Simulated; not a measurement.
Program: an electronic-structure code. Geometries: PBE0-D4/def2-TZVP. ΔE: electronic, gas phase. CCSD(T)/CBS adds triple-zeta CCSD(T) − MP2 to the extrapolated MP2 energy (def2 sets, frozen cores). DFT in def2-TZVPP. One conformer a species, not always the lowest.

`C[O][Al]([OH])[SiH3]` + `CCOCN` → `C[O][Al]([CH3])[OH]` + `NCOC[SiH3]`  (formal exchange of groups at the Al–Si bond)

**Question.** Is it downhill or uphill in electronic energy at CCSD(T)/CBS, and by how much? (Best estimate.)

**Answer.** Computed: Nearly level: ΔE = -0.7 kJ/mol.

**Question.** What do these levels give: r2SCAN-D4, PBE0-D4, ωB97M-V, HF/def2-TZVPP, MP2/def2-TZVPP, CCSD(T)/def2-TZVPP? (Best estimate.)

**Answer.** The calculation gave: r2SCAN-D4 0.9, PBE0-D4 7.6, ωB97M-V -8.7, HF/def2-TZVPP 5.6, MP2/def2-TZVPP -6.1, CCSD(T)/def2-TZVPP 2.1 kJ/mol.

Largest T1 diagnostic among the species: 0.013.

In def2-TZVPP, CCSD(T) changes the Hartree–Fock value by −3.6 kJ/mol (the triples alone add −0.4 kJ/mol) and MP2 changes it by −11.7 kJ/mol.

Wall times of runs on species here (12 to 14 atoms): PBE0-D4/def2-TZVPP single point (4 runs), 2.4 to 3.6 s each; CCSD(T)/def2-TZVPP single point (4 runs), 2.4 to 5.1 min each. They ran on 4 threads of Arm Neoverse V1 or Arm Neoverse V2. The hosts were shared, so the times are rough. The program was a development build.
